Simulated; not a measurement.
Problem. The mean radii <r> (bohr) of the occupied orbitals of an atom or ion are listed with their occupations. Calculated with a radial shooting solver on a logarithmic mesh with Libxc functionals: scalar-relativistic Kohn-Sham, PBEsol, spin-polarised, spherical densities, finite nucleus; Fermi nuclear charge, rms radius of each element as measured or else 0.836 A^(1/3) + 0.57 fm.

orbital  occ.      <r>
1s up       1  0.01366
1s down     1  0.01366
2s up       1  0.05735
2s down     1  0.05735
2p up       3  0.05341
2p down     3  0.05341
3s up       1   0.1479
3s down     1   0.1479
3p up       3   0.1521
3p down     3   0.1521
3d up       5   0.1384
3d down     5   0.1384
4s up       1   0.3204
4s down     1   0.3204
4p up       3   0.3450
4p down     3   0.3450
4d up       5   0.3581
4d down     5   0.3580
4f up       7   0.3546
4f down     7   0.3545
5s up       1   0.6670
5s down     1   0.6662
5p up       3   0.7505
5p down     3   0.7489
5d up       5   0.8788
5d down     5   0.8757
6s up       1    1.425
6p up       3    1.693
6p down     3    1.702
5f up       2    1.283
7s up       1    2.947

Name the element and its charge. Open shells, if any, are filled with parallel spins first.

Solution. Z = 92, uranium, charge +4: U4+ in [Xe] 4f14 5d10 5f2 6s1 6p6 7s1. The 1s radius gives Z: for a bare nucleus <r> = (2 gamma + 1)/(2Z) with gamma = sqrt(1 - (Z/c)^2), 0.01349 bohr for Z = 92, and screening makes it slightly larger (0.01366 here). The occupations add up to 88, and the charge is Z minus that.

Run time: the calculation behind this took 0.3 s on one thread (processor not recorded).
